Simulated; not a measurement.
Values are calculated unless marked as measured or tabulated.
All-electron atom: No41+ in [Kr] 4d10 4f14 5s1. Level of theory: Dirac Kohn-Sham, relativistic LDA (MacDonald-Vosko exchange, VWN5 correlation), spin-unpolarised, spherical densities, finite nucleus; Fermi nuclear charge, rms radius 5.9 fm (estimated from 0.836 A^(1/3) + 0.57 fm) (a radial shooting solver on a logarithmic mesh with Libxc functionals).

Spin-orbit splittings of the eigenvalues, e(l+1/2) - e(l-1/2), with zeta = 2 splitting/(2l+1) and mean radii in bohr:

shell  occ.  splitting (eV)  zeta (eV)  <r> j=l-1/2  <r> j=l+1/2
2p        6            6378       4252      0.03827      0.04987
3p        6            1519       1013       0.1171       0.1377
3d       10           290.3      116.1       0.1178       0.1237
4p        6           430.0      286.7       0.2639       0.3009
4d       10           77.72      31.09       0.2919       0.3020
4f       14               ?          ?       0.2797       0.2843

Estimate the 4f splitting.

Answer. 22.77 eV (zeta = 6.504 eV).

The run behind this took 0.1 s of wall time on one thread (processor not recorded).
